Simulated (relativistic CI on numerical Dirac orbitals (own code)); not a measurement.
Method of calculation: Dirac-Coulomb-Breit CI, orbitals from a KLI potential per configuration, a model potential for QED, unscaled Slater integrals (own radial code, finite nucleus).

CI space (outside the closed core [Ar]): 3d¹⁰4s², 3d¹⁰4s4p, 3d¹⁰4p², 3d¹⁰4s4d, 3d¹⁰4s4f, 3d¹⁰4d², 3d¹⁰4p4d, 3d¹⁰4f², 3d¹⁰4p4f, 3d¹⁰4d4f, 3d¹⁰4s5s, 3d¹⁰4s5p, 3d¹⁰4s5d, 3d¹⁰4s5f, 3d¹⁰4s5g, 3d¹⁰4s6s, 3d¹⁰4s6p, 3d¹⁰4s6d, 3d⁹4s²4p, 3d¹⁰4s6f, 3d¹⁰4s7s, 3d⁹4s²4d, 3d⁹4s²4f, 3d⁹4s²5s, 3d⁹4s²5p, 3d⁹4s²5d. Double excitations out of closed p, d and f shells are left out; levels of such configurations are missing from the list, as are those of other unlisted configurations, and high levels can miss mixing partners. These lack a partner that the ground configuration has and come out too high: 3d⁹4s²4p, 3d⁹4s²4d, 3d⁹4s²4f, 3d⁹4s²5s, 3d⁹4s²5p.

At this charge energies of transitions that change n are usually good to better than 1 %, and those within a shell (Δn = 0) to a few per cent.

Outline of the computed level scheme of Es LXX. Lowest level of each configuration: 3d¹⁰4s² ¹S0 at 0.00 eV; 3d¹⁰4s4p ³P°0 at 150.39 eV; 3d¹⁰4p² ³P0 at 341.54 eV; 3d¹⁰4s4d ³D1 at 879.84 eV; 3d¹⁰4p4d ³F°2 at 1037.81 eV; 3d¹⁰4s4f ³F°2 at 1230.12 eV; 3d¹⁰4p4f ³G3 at 1395.57 eV; 3d¹⁰4d² ³F2 at 1770.76 eV.

Some strong electric-dipole decays among the lowest 45 levels: 3d¹⁰4d² ³P0 → 3d¹⁰4p4d ³D°1 (1.7e+13 s⁻¹); 3d¹⁰4p² ¹S0 → 3d¹⁰4s4p ¹P°1 (1.3e+13 s⁻¹); 3d¹⁰4p4d ³D°1 → 3d¹⁰4p² ³P0 (1.1e+13 s⁻¹); 3d¹⁰4s4d ³D2 → 3d¹⁰4s4p ³P°1 (1.1e+13 s⁻¹); 3d¹⁰4p4d ³F°3 → 3d¹⁰4s4d ³D2 (9.2e+12 s⁻¹); 3d¹⁰4s4p ¹P°1 → 3d¹⁰4s² ¹S0 (9.0e+12 s⁻¹); 3d¹⁰4d² ³P1 → 3d¹⁰4p4d ³P°2 (8.5e+12 s⁻¹); 3d¹⁰4d² ³F2 → 3d¹⁰4p4d ³F°2 (8.5e+12 s⁻¹).

LS names give the leading component of a level, which can be under half, so a name can repeat, a term be missing and a line seem to break the LS rules.

The run behind this took 1.7 s on one thread of Arm Neoverse V2. The host was shared, so the time is rough.
